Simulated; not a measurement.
H6InN3 (`[NH2][In]([NH2])[NH2]`). Charge 0, multiplicity 1. In: def2 effective core potential.

```xyz
10

N    -1.027    0.950    1.470
In    0.011    0.016    0.003
N     1.142   -1.605    0.450
N     0.057    0.783   -1.871
H    -1.276    0.384    2.269
H    -1.842    1.474    1.185
H     1.944   -1.764   -0.143
H     1.439   -1.687    1.412
H     0.307    0.140   -2.609
H    -0.755    1.307   -2.166
```

Task: What are the harmonic wavenumbers in cm⁻¹ at PBE0-D4/def2-TZVP (finite differences of forces, unscaled)? (An estimate is asked.)

Result: Computed: 115, 118, 150, 191, 255, 261, 404, 416, 440, 594, 608, 608, 721, 799, 800, 1554, 1558, 1567, 3562, 3564, 3565, 3660, 3663, 3663.

Task: Is this a minimum?

Result: Yes, all 24 modes are real.

Task: Give the ideal-gas thermochemistry at 298.15 K and 1 bar (rigid rotor, harmonic oscillator; point group Cs, symmetry number 1).

Result: Zero-point energy 196.4 kJ/mol; H(298) − E = 219.9 kJ/mol; entropy 362.9 J/(mol·K), of which translation 172.4, rotation 109.7, vibration 80.8; G(298) − E = 111.8 kJ/mol.

Task: Rotational constants (cm⁻¹)?

Result: 0.1578, 0.1556, 0.07893.

Wall-clock times of runs on this molecule (10 atoms): PBE0-D4/def2-TZVP relaxation, 9.5 s; PBE0-D4/def2-TZVP vibrational analysis, 79 s. They ran on 4 threads of Intel Xeon 6975P-C. The hosts were shared with other jobs. The program was a development build.
